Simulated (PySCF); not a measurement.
## How methods differ on the ionisation energy of Fr⁵⁶⁺

Fr⁵⁶⁺ [Ar] 3d10 4s2 4p1 [4p1/2^1, M_J = 1/2] → Fr⁵⁷⁺ [Ar] 3d10 4s2, as a difference of total energies. All numbers are calculated (PySCF 2.14, the two-component X2C-1e Hamiltonian, in an uncontracted even-tempered set (16 s from 9.2 bohr⁻², ratio 2.8; 13 p from 12 bohr⁻², ratio 2.8; 8 d from 21 bohr⁻², ratio 2.8; 4 f from 49 bohr⁻², ratio 3)). Correlated levels: [Ne] frozen; the 72 highest virtual spinors dropped. "Screened" scales the spin-orbit matrix elements by Boettger's factors to mimic the two-electron term; Breit and QED terms are absent.

```csv
method,ionisation energy (eV)
GHF (spin-free),3458.2
GMP2 (spin-free),3459.1
GHF (screened spin-orbit),3625.4
GMP2 (screened spin-orbit),3626.0
```

Breit and QED terms and the two-electron picture change are absent.

The spin-free rows lack the spin-orbit shift.

For comparison: 3635 ± 5 eV (theoretical estimate listed by NIST; NIST Atomic Spectra Database, ionization energies).
